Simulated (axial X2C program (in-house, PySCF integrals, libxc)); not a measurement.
**Spin–orbit effects down a group: molecules with F, CCSD**

All values come from calculations with an in-house relativistic program for diatomic molecules, spin-free (one-electron X2C) or two-component (2c: spin–orbit coupling with atomic mean-field Coulomb and Gaunt terms, which also bring small scalar terms), in Dyall basis sets with cores contracted in-house; open shells are unrestricted.

Basis sets: At dyall-cv3z, Br dyall-cv3z, F dyall-av3z, I dyall-cv3z, Ts dyall-cv3z. Frozen shells (counts by l): BrF Br 3s2p1d, F 1s, 14 electrons correlated; IF I 4s3p2d, F 1s, 14 electrons correlated; AtF At 5s4p2d1f, F 1s, 24 electrons correlated; TsF Ts 6s5p3d2f, F 1s, 24 electrons correlated. Coupled cluster in natural virtuals with an MP2 remainder. Where the outer core of a metal is frozen, bonds come out longer and ionisation energies lower. Frozen cores can differ along the series, which adds to the trend.

| molecule | spin-free state | Re (Å) | ωe (cm⁻¹) | De (eV) | 2c state | Re 2c (Å) | ωe 2c (cm⁻¹) | De 2c (eV) |
| --- | --- | --- | --- | --- | --- | --- | --- | --- |
| BrF | M_S = 0, Λ = 0 | 1.757 | 691.6 | 2.45 | Ω = 0 | 1.759 | 687.7 | 2.31 |
| IF | M_S = 0, Λ = 0 | 1.906 | 636.6 | 2.79 | Ω = 0 | 1.913 | 621.9 | 2.56 |
| AtF | M_S = 0, Λ = 0 | 1.991 | 598.1 | 2.74 | Ω = 0 | 2.040 | 534.8 | 2.45 |
| TsF | M_S = 0, Λ = 0 | 2.098 | 567.7 | 2.75 | Ω = 0 | 2.219 | 472.2 | 3.05 |

(1) Work out the shifts from the spin-free to the two-component result.

Each entry is the lowest single determinant of a limited PBE0 search at one distance. De goes to single-determinant-based atoms at the same level (for ions the charge split of lowest energy) and is withheld (n/a) where an atom does not fit its ground term or J level. Main or longest-lived isotopes.

## Answers

(1) 

```tsv
molecule	2c state	ΔRe (Å)	Δωe (cm⁻¹)	ΔDe (eV)
BrF	Ω = 0	0.002	-3.9	-0.14
IF	Ω = 0	0.007	-14.7	-0.23
AtF	Ω = 0	0.049	-63.3	-0.29
TsF	Ω = 0	0.121	-95.5	0.30
```

Shifts of one unit in the last digit are rounding.

Run times: 8 timed runs behind this (inputs of 2 atoms) needed 34 s to 9.8 min of wall time each (median 2.8 min), on 1 to 2 threads of various Arm Neoverse and Intel Xeon processors. The hosts were shared, so the times are rough.
